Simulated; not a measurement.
Consider the ligand exchange at the Sb–N bond: `CC[NH][SbH2]` + `C#CO` → `C#C[O][SbH2]` + `CCN`.

Gas-phase electronic energies from the program, PBE0-D4/def2-TZVP geometries. CCSD(T)/CBS adds triple-zeta CCSD(T) − MP2 to the extrapolated MP2 energy (def2 sets, frozen cores). This one scheme is used for every species. DFT in def2-TZVPP. B3LYP here is the variant with VWN-RPA as its local correlation; programs differ in this. Elements past krypton have def2 core potentials. For Sb outer-core shells are correlated without core-valence functions, which leaves a few kJ/mol of doubt a bond. Each species was taken in one conformer, which may not be the lowest.

`CC[NH][SbH2]`:

Cartesian coordinates in Å:
```
C -0.316 -1.475 -0.904
C -0.119 -0.050 -0.429
N 0.306 -0.016 0.960
Sb 0.550 1.773 1.881
H -1.047 -1.992 -0.278
H 0.623 -2.035 -0.861
H -0.666 -1.496 -1.939
H -1.067 0.495 -0.498
H 0.581 0.470 -1.102
H 1.115 -0.607 1.108
H 1.099 2.672 0.512
H -1.058 2.261 1.553
```

`C#CO`:

```xyz
5

C     0.891    0.488    0.455
C    -0.065   -0.135    0.090
O    -1.095   -0.857   -0.244
H     1.738    1.044    0.773
H    -1.469   -0.540   -1.074
```

`C#C[O][SbH2]`:

Cartesian coordinates in Å:
```
C 0.176 1.436 1.158
C 0.577 0.808 0.214
O 1.020 0.150 -0.795
Sb 0.040 -1.501 -1.416
H -0.161 2.005 1.989
H -0.147 -2.130 0.166
H -1.504 -0.768 -1.315
```

`CCN`:

Cartesian coordinates in Å:
```
C -1.020 -0.139 0.301
C 0.460 -0.444 0.127
N 1.236 0.567 -0.571
H -1.536 -0.944 0.833
H -1.510 -0.012 -0.670
H -1.165 0.785 0.870
H 0.579 -1.389 -0.414
H 0.920 -0.601 1.107
H 1.177 1.454 -0.084
H 0.859 0.722 -1.498
```

```csv
level,ΔE (kJ/mol),difference from CCSD(T)/CBS
PBE0-D4,-34.2,-1.8
B3LYP-D4,-40.9,-8.5
ωB97X-V,-37.1,-4.7
ωB97M-V,-35.7,-3.3
B2PLYP,-39.6,-7.2
PBE0,-36.1,-3.7
HF/def2-TZVPP,-44.1,-11.7
MP2/def2-TZVPP,-29.8,2.6
MP2/def2-QZVPP,-30.8,1.6
MP2/CBS(def2),-30.7,1.7
CCSD(T)/CBS,-32.4,0
```

Largest T1 diagnostic among the species: 0.015.

In def2-TZVPP, CCSD(T) changes the Hartree–Fock value by +12.6 kJ/mol (the triples alone add +0.9 kJ/mol) and MP2 changes it by +14.3 kJ/mol. The D4 term adds +3.4 kJ/mol with B3LYP and +1.9 kJ/mol with PBE0; it sums over pairs of atoms, weighted by their polarisabilities, and B3LYP, whose exchange is more repulsive, gets the larger term.

CCSD(T)/CBS has its own doubt, a few kJ/mol and more with outer-core shells, so smaller differences from it don't rank the levels.

Wall-clock times of runs on species here (5 to 12 atoms): PBE0-D4/def2-TZVPP single point (4 runs), 0.45 to 3.4 s each on 2 to 4 threads; B97M-V/def2-TZVPP single point (3 runs), 1.4 to 5.5 s each on 2 to 4 threads; wB97M-V/def2-TZVPP single point (4 runs), 1.7 to 13 s each on 2 to 4 threads; MP2/def2-QZVPP single point (3 runs), 8.5 to 28 s each on 2 to 4 threads; CCSD(T)/def2-QZVPP single point, 33 s on 4 threads; PBE0-D4/def2-TZVP vibrational analysis (3 runs), 10 to 75 s each on 2 to 4 threads. They ran on various AMD EPYC and Arm Neoverse processors (where recorded). Some hosts were shared, so the times are rough. The program was a development build.
